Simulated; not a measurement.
The structure below was handed to an optimiser as a first guess. [HfF3]+, start shape: trigonal planar.

```xyz
4

Hf     0.0000     0.0000     0.0000
F      2.4229     0.0000     0.0000
F     -1.2114     2.0983     0.0000
F     -1.2114    -2.0983     0.0000
```
Charge +1, spin multiplicity 1.

Calculation: B3LYP (VWN5)-D3(BJ)/def2-TZVP with def2 ECPs, restricted.

After 6 energy evaluations the energy has fallen by 174.2 kcal/mol and the intended bonds are there, in a shape that is trigonal planar. The end point (D3h): first-order saddle, 103i cm⁻¹. The lowest imaginary mode moves mainly F2, F3, F4. The symmetry of the start probably held the run here.
Pushed off the saddle, the structure relaxes by a further 4.01 kcal/mol and now the bonds are those of the previous point, in a shape that is pyramidal, angles summing to 326° (now against before: sorted bond angles differing by up to 11°). The end point (C3v): minimum.

Final geometry:
```xyz
4

Hf     0.0000     0.0000     0.3449
F      1.7389     0.0000    -0.2937
F     -0.8694     1.5059    -0.2937
F     -0.8694    -1.5059    -0.2937
```

Spin–orbit coupling is left out, which matters for heavy atoms. Bonds are judged by distance (1.2 times the sum of covalent radii, 1.32 for bridging hydrogen, 1.5 where pieces are held stiffly; atoms across a flat four-ring of two O, N, S or halogen bridges, and doubly bridged s-block atoms, are not joined).
